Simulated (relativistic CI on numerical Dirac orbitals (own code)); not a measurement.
# Level scheme of Fr LXXI

Calculated at this level of theory: Dirac-Coulomb-Breit CI, orbitals from a KLI potential per configuration, QED by a radiative potential, unscaled Slater integrals (own radial code, finite nucleus).

Configuration list (outside the closed core [Ne]): 3s²3p⁵, 3s²3p⁴3d, 3s3p⁶, 3s3p⁵3d, 3s3p⁴3d², 3p⁶3d, 3s²3p³3d4p, 3s²3p⁴4s, 3s3p⁴3d4s, 3p⁶4s, 3s²3p⁴4p, 3p⁶4p, 3s²3p³3d², 3s²3p²3d³, 3s3p³3d³, 3s²3p²3d²4s, 3s²3p²3d²4p. Double excitations out of closed p, d and f shells are left out; levels of such configurations are missing from the list, as are those of other unlisted configurations, and high levels can miss mixing partners.

The lowest level is 3s²3p⁵ ²P°3/2, with 99 % of that term; Hund's rules for 3s²3p⁵ give ²P° with J = 3/2, in agreement.

| No. | Configuration | Term | J | E (10³ cm⁻¹) | % | Next component (%) | Lifetime (s) |
| --- | --- | --- | --- | --- | --- | --- | --- |
| 1 | 3s²3p⁵ | ²P° | 3/2 | 0.0 | 99 |  |  |
| 2 | 3s²3p⁴3d | ²D | 3/2 | 2347.5 | 34 | 34 ⁴D | 2.28e-10 |
| 3 | 3s²3p⁴3d | ⁴D | 5/2 | 2416.0 | 34 | 26 ²F | 9.86e-11 |
| 4 | 3s²3p⁴3d | ⁴P | 1/2 | 2423.1 | 52 | 25 ²P | 2.82e-11 |
| 5 | 3s²3p⁴3d | ²F | 7/2 | 2438.1 | 37 | 29 ²G | 1.02e-02 |
| 6 | 3s²3p⁴3d | ²D | 3/2 | 2639.9 | 64 | 19 ⁴F | 1.91e-10 |
| 7 | 3s²3p⁴3d | ²F | 7/2 | 3714.5 | 48 | 41 ⁴D | 4.07e-08 |
| 8 | 3s²3p⁴3d | ⁴F | 9/2 | 3731.9 | 67 | 32 ²G | 4.25e-08 |
| 9 | 3s²3p⁴3d | ²P | 1/2 | 3818.9 | 62 | 21 ²S | 4.02e-12 |
| 10 | 3s²3p⁴3d | ²D | 5/2 | 4025.5 | 56 | 21 ⁴P | 1.75e-09 |
| 11 | 3s²3p⁴3d | ²P | 3/2 | 4092.8 | 43 | 33 ²D | 8.92e-13 |
| 12 | 3s²3p⁴3d | ²D | 5/2 | 4133.6 | 61 | 18 ⁴D | 6.40e-13 |
| 13 | 3s²3p³3d² | ⁴F° | 3/2 | 4848.3 | 28 | 25 ²D° | 3.62e-11 |
| 14 | 3s²3p³3d² | ²F° | 5/2 | 4915.3 | 23 | 23 ⁴F° | 2.63e-11 |
| 15 | 3s²3p³3d² | ⁴D° | 1/2 | 4920.5 | 48 | 27 ²P° | 1.53e-11 |
| 16 | 3s²3p³3d² | ²G° | 7/2 | 4926.4 | 26 | 21 ²F° | 5.82e-11 |
| 17 | 3s²3p³3d² | ²P° | 3/2 | 5179.4 | 22 | 19 ²D° | 2.86e-11 |
| 18 | 3s²3p³3d² | ⁴G° | 9/2 | 6184.6 | 33 | 17 ⁶F° | 5.59e-11 |
| 19 | 3s²3p⁵ | ²P° | 1/2 | 6201.3 | 99 | 1 3s²3p³3d² ²P° | 1.15e-10 |
| 20 | 3s²3p³3d² | ²F° | 7/2 | 6233.3 | 22 | 21 ⁴F° | 1.02e-11 |
| 21 | 3s²3p³3d² | ⁴D° | 3/2 | 6341.8 | 34 | 18 ²D° | 2.06e-12 |
| 22 | 3s²3p³3d² | ⁴P° | 1/2 | 6345.3 | 42 | 22 ²S° | 2.31e-12 |
| 23 | 3s²3p³3d² | ²F° | 5/2 | 6348.7 | 25 | 18 ⁴D° | 1.90e-12 |
| 24 | 3s²3p³3d² | ⁴D° | 5/2 | 6354.3 | 27 | 20 ⁴P° | 1.08e-11 |
| 25 | 3s²3p³3d² | ²H° | 11/2 | 6362.3 | 40 | 33 ⁴G° | 1.41e-10 |
| 26 | 3s²3p³3d² | ²F° | 7/2 | 6410.2 | 30 | 26 ²G° | 2.52e-12 |
| 27 | 3s²3p³3d² | ²G° | 7/2 | 6532.1 | 23 | 20 ²F° | 7.96e-13 |
| 28 | 3s²3p³3d² | ²D° | 5/2 | 6536.3 | 27 | 20 ⁴F° | 8.36e-13 |
| 29 | 3s²3p³3d² | ²P° | 3/2 | 6571.8 | 24 | 16 ⁴P° | 7.99e-13 |
| 30 | 3s²3p³3d² | ²G° | 9/2 | 6600.3 | 39 | 26 ²H° | 6.93e-13 |
| 31 | 3s²3p³3d² | ⁴F° | 3/2 | 6659.8 | 25 | 25 ²D° | 1.02e-12 |
| 32 | 3s²3p³3d² | ²F° | 5/2 | 6726.7 | 46 | 22 ²D° | 9.99e-13 |
| 33 | 3s²3p³3d² | ²P° | 1/2 | 6751.5 | 47 | 36 ⁴D° | 1.03e-12 |
| 34 | 3s²3p²3d³ | ⁴F | 3/2 | 7513.2 | 33 | 24 ²D | 1.08e-11 |
| 35 | 3s²3p³3d² | ⁴G° | 11/2 | 7672.8 | 42 | 25 ²H° | 2.22e-12 |
| 36 | 3s²3p³3d² | ²D° | 5/2 | 7753.8 | 29 | 22 ²F° | 1.64e-12 |
| 37 | 3s²3p³3d² | ²F° | 7/2 | 7787.4 | 30 | 30 ⁴D° | 1.82e-12 |
| 38 | 3s²3p³3d² | ⁴F° | 9/2 | 7817.7 | 41 | 26 ²G° | 7.65e-13 |
| 39 | 3s²3p³3d² | ²P° | 1/2 | 7947.0 | 48 | 21 ⁴D° | 6.37e-13 |
| 40 | 3s²3p³3d² | ²F° | 7/2 | 8105.2 | 32 | 23 ⁴D° | 4.50e-13 |
| 41 | 3s²3p³3d² | ²D° | 5/2 | 8133.8 | 29 | 21 ²F° | 6.81e-13 |
| 42 | 3s²3p³3d² | ²P° | 3/2 | 8140.0 | 32 | 22 ²D° | 1.09e-12 |
| 43 | 3s3p⁶ | ²S | 1/2 | 8212.8 | 69 | 11 3s²3p⁴3d ²S | 2.12e-13 |
| 44 | 3s²3p³3d² | ²P° | 3/2 | 8268.2 | 31 | 27 ²D° | 3.83e-13 |
| 45 | 3s²3p⁴3d | ⁴D | 1/2 | 8439.4 | 76 | 13 ²P | 1.87e-12 |

Energies count from the lowest computed level; ° marks odd parity; lifetimes are radiative, by E1, M1, E2, M2, E3 decay to levels of this space only.

The mean weight of the leading LS term, summed over parents, in these 45 levels is 42 %, and that of the leading jj configuration (from the same eigenvectors) 98 %, so jj coupling describes them better and the LS labels are nominal.

At this charge energies of transitions that change n are usually good to better than 1 %, and those within a shell (Δn = 0) to a few per cent.

LS names give the leading component of a level, which can be under half, so a name can repeat, a term be missing and a line seem to break the LS rules.

Cost: the run behind this needed 2.1 s (wall time) on one thread of Arm Neoverse N1. The host was shared with other jobs.
